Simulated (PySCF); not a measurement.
Orbital picture of GaAt⁺

TPSSh at R = 3.190 Å; basis Ga cc-pVDZ-PP with ECP10, At cc-pVDZ-PP with ECP60; scalar-relativistic core potentials; PySCF 2.14. State: ²Π (doublet), unpaired electrons π ↑. Only the outer orbitals are listed, counted within each symmetry, core potentials removing the inner ones.

```json
{"spin": "α", "orbital": "7σ", "occ.": "1", "ε (eV)": "-25.77", "on Ga (%)": "1", "main shells (%)": "99 At s"}
{"spin": "α", "orbital": "8σ", "occ.": "1", "ε (eV)": "-15.63", "on Ga (%)": "87", "main shells (%)": "87 Ga s, 12 At p"}
{"spin": "α", "orbital": "5π", "occ.": "1", "ε (eV)": "-13.26", "on Ga (%)": "1", "main shells (%)": "99 At p"}
{"spin": "α", "orbital": "9σ", "occ.": "1", "ε (eV)": "-12.38", "on Ga (%)": "23", "main shells (%)": "77 At p, 13 Ga s, 9 Ga p"}
{"spin": "α", "orbital": "5π", "occ.": "1", "ε (eV)": "-12.18", "on Ga (%)": "2", "main shells (%)": "98 At p"}
{"spin": "α", "orbital": "6π", "occ.": "0", "ε (eV)": "-7.54", "on Ga (%)": "99", "main shells (%)": "99 Ga p"}
{"spin": "α", "orbital": "6π", "occ.": "0", "ε (eV)": "-7.46", "on Ga (%)": "98", "main shells (%)": "98 Ga p"}
{"spin": "α", "orbital": "10σ", "occ.": "0", "ε (eV)": "-6.72", "on Ga (%)": "89", "main shells (%)": "89 Ga p, 9 At p"}
{"spin": "β", "orbital": "7σ", "occ.": "1", "ε (eV)": "-24.94", "on Ga (%)": "1", "main shells (%)": "99 At s"}
{"spin": "β", "orbital": "8σ", "occ.": "1", "ε (eV)": "-15.60", "on Ga (%)": "89", "main shells (%)": "89 Ga s, 10 At p"}
{"spin": "β", "orbital": "9σ", "occ.": "1", "ε (eV)": "-12.09", "on Ga (%)": "23", "main shells (%)": "77 At p, 11 Ga p, 11 Ga s"}
{"spin": "β", "orbital": "5π", "occ.": "1", "ε (eV)": "-11.83", "on Ga (%)": "2", "main shells (%)": "98 At p"}
{"spin": "β", "orbital": "5π", "occ.": "0", "ε (eV)": "-10.93", "on Ga (%)": "3", "main shells (%)": "97 At p"}
{"spin": "β", "orbital": "6π", "occ.": "0", "ε (eV)": "-7.48", "on Ga (%)": "97", "main shells (%)": "97 Ga p"}
{"spin": "β", "orbital": "6π", "occ.": "0", "ε (eV)": "-7.47", "on Ga (%)": "98", "main shells (%)": "98 Ga p"}
```

Q: Which are the highest filled and the lowest empty level, where do they sit, and how wide is the gap?

A: Highest filled β 5π at -11.83 eV (in %: 98 At p); lowest empty β 5π at -10.93 eV (in %: 97 At p); the gap at TPSSh is 0.90 eV. Both belong to one degenerate shell, split only by its one-sided filling, so this is no excitation gap.

```json
{"bond order (Mayer)": "0.51", "⟨S²⟩": "0.752", "charge on Ga (Mulliken, basis-dependent)": "0.72", "charge on Ga (Löwdin, basis-dependent)": "0.61", "dipole moment (positive dipole points towards At; it is taken about the centre of mass and depends on that origin)": "-6.57 D"}
```

Spin–orbit coupling is left out, which matters for elements this heavy, above all for dissociation energies. The state is the lowest determinant that a PBE0 search found; another state may lie lower at other levels.
